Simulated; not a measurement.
Values are calculated unless marked as measured or tabulated.
Pu, configuration [Rn] 5f6 7s2.

Code: a radial shooting solver on a logarithmic mesh with Libxc functionals. Model: Dirac Kohn-Sham, HCTH/407, spin-unpolarised, spherical densities, point nucleus; open shells fill j = l - 1/2 first.

Energy parts (hartree):
part                       energy
total                 -29707.2220
kinetic                36909.8883
electron-nucleus      -77167.0062
Hartree                11063.9843
exchange-correlation    -514.0884

Orbitals (lengths in bohr, moments of r in powers of bohr; <r^-3> diverges for s and p1/2; r(90%) holds 90 % of the orbital's charge):
orbital,occ.,eigenvalue (hartree),<r^4>,r(90%),<r>,<r^-3>,small-component weight
1s1/2,2,-4486.127,1.741e-07,0.0245,0.01321,-,1.34e-01
2s1/2,2,-845.1587,0.00002336,0.0866,0.05463,-,3.18e-02
2p1/2,2,-815.4505,0.00001329,0.0749,0.04412,-,3.19e-02
2p3/2,4,-658.7480,0.00002603,0.0888,0.05463,38220,2.67e-02
3s1/2,2,-214.8706,0.0008302,0.210,0.1424,-,1.09e-02
3p1/2,2,-201.3930,0.0007017,0.202,0.1336,-,1.09e-02
3p3/2,4,-165.0582,0.001145,0.228,0.1525,9573,9.37e-03
3d3/2,4,-143.9702,0.0007193,0.204,0.1312,1710,9.27e-03
3d5/2,6,-136.6811,0.0008265,0.211,0.1368,1299,8.89e-03
4s1/2,2,-55.41182,0.01665,0.442,0.3088,-,4.01e-03
4p1/2,2,-49.30489,0.01686,0.445,0.3067,-,3.91e-03
4p3/2,4,-39.71175,0.02624,0.496,0.3438,2559,3.31e-03
4d3/2,4,-30.06097,0.02712,0.503,0.3394,431.1,3.11e-03
4d5/2,6,-28.30689,0.03060,0.518,0.3504,318.4,2.97e-03
4f5/2,6,-15.58745,0.03130,0.521,0.3372,79.79,2.63e-03
4f7/2,8,-15.12077,0.03317,0.529,0.3426,74.46,2.57e-03
5s1/2,2,-12.35835,0.2923,0.902,0.6391,-,1.32e-03
5p1/2,2,-9.94742,0.3480,0.944,0.6632,-,1.22e-03
5p3/2,4,-7.61283,0.5482,1.06,0.7428,619.7,1.01e-03
5d3/2,4,-4.09580,0.9117,1.20,0.8267,87.01,8.12e-04
5d5/2,6,-3.74845,1.045,1.24,0.8549,63.24,7.66e-04
5f5/2,6,-0.09305,19.70,2.32,1.403,6.871,3.37e-04
5f7/2,0,-0.05548,30.59,2.48,1.479,6.106,3.16e-04
6s1/2,2,-1.79388,7.315,2.02,1.418,-,3.15e-04
6p1/2,2,-1.10111,12.27,2.30,1.592,-,2.48e-04
6p3/2,4,-0.73695,23.18,2.69,1.853,90.83,1.82e-04
7s1/2,2,-0.13959,674.7,6.34,4.221,-,3.22e-05

The highest occupied level is 5f5/2 at -2.532 eV. The density falls to 0.001 e/bohr^3 at r = 5.21 bohr.

Run time: the calculation behind this took 0.3 s of wall time on one thread (processor not recorded).
